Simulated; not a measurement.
Ac4+, 85 electrons, occupied as [Xe] 4f14 5d9 6s2 6p5 5f1 (not the ground configuration).

Calculated with a radial shooting solver on a logarithmic mesh with Libxc functionals: scalar-relativistic Kohn-Sham, XLYP, spin-polarised, spherical densities, point nucleus; open shells are filled with parallel spins first (spin-orbit coupling, left out, can overturn this in heavy ions).

Energy parts (eV):
| part | energy |
|---|---|
| total | -699342.27 |
| kinetic | 812697.00 |
| electron-nucleus | -1758608.49 |
| Hartree | 258701.68 |
| exchange-correlation | -12132.46 |

Orbitals (lengths in bohr, moments of r in powers of bohr; r(max) is where P^2 peaks):
| orbital | occ. | eigenvalue (eV) | <r^4> | r(max) |
|---|---|---|---|---|
| 1s up | 1 | -107182.5 | 2.324e-07 | 0.008602 |
| 1s down | 1 | -107182.4 | 2.324e-07 | 0.008602 |
| 2s up | 1 | -19821.08 | 0.00003236 | 0.05075 |
| 2s down | 1 | -19820.88 | 0.00003236 | 0.05075 |
| 2p up | 3 | -16642.94 | 0.00002863 | 0.04302 |
| 2p down | 3 | -16642.75 | 0.00002863 | 0.04302 |
| 3s up | 1 | -4973.439 | 0.001146 | 0.1434 |
| 3s down | 1 | -4973.262 | 0.001146 | 0.1434 |
| 3p up | 3 | -4083.907 | 0.001339 | 0.1455 |
| 3p down | 3 | -4083.717 | 0.001339 | 0.1455 |
| 3d up | 5 | -3274.991 | 0.001031 | 0.1187 |
| 3d down | 5 | -3274.768 | 0.001031 | 0.1187 |
| 4s up | 1 | -1266.359 | 0.02366 | 0.3201 |
| 4s down | 1 | -1266.092 | 0.02366 | 0.3202 |
| 4p up | 3 | -975.5333 | 0.03251 | 0.3408 |
| 4p down | 3 | -975.2870 | 0.03249 | 0.3408 |
| 4d up | 5 | -670.2218 | 0.04152 | 0.3445 |
| 4d down | 5 | -669.9422 | 0.04147 | 0.3445 |
| 4f up | 7 | -341.7036 | 0.05164 | 0.3019 |
| 4f down | 7 | -341.3710 | 0.05146 | 0.3019 |
| 5s up | 1 | -303.0616 | 0.4513 | 0.6730 |
| 5s down | 1 | -301.8567 | 0.4495 | 0.6724 |
| 5p up | 3 | -214.9344 | 0.7433 | 0.7471 |
| 5p down | 3 | -213.5227 | 0.7403 | 0.7464 |
| 5d up | 5 | -119.1431 | 1.594 | 0.8529 |
| 5d down | 4 | -117.5590 | 1.589 | 0.8520 |
| 6s up | 1 | -76.3325 | 10.03 | 1.438 |
| 6s down | 1 | -74.7475 | 10.18 | 1.438 |
| 6p up | 3 | -54.0104 | 20.66 | 1.691 |
| 6p down | 2 | -52.6034 | 21.43 | 1.695 |
| 5f up | 1 | -35.1434 | 13.65 | 1.180 |
| 5f down | 0 | -33.5835 | 14.78 | 1.180 |
| 6d up | 0 | -31.3894 | 71.62 | 2.234 |
| 6d down | 0 | -30.5073 | 77.23 | 2.266 |
| 7s up | 0 | -29.3083 | 175.3 | 3.086 |
| 7s down | 0 | -28.8953 | 181.8 | 3.122 |
| 7p up | 0 | -22.8894 | 332.4 | 3.667 |
| 7p down | 0 | -22.5923 | 343.4 | 3.690 |

The highest occupied level is 5f up at -35.143 eV. Spin moment in Bohr magnetons: 3.

Run on one thread of a shared host, so times are rough (Arm Neoverse V2): 0.38 s of CPU time, 0.38 s wall, 15 iterations on 2554 mesh points.
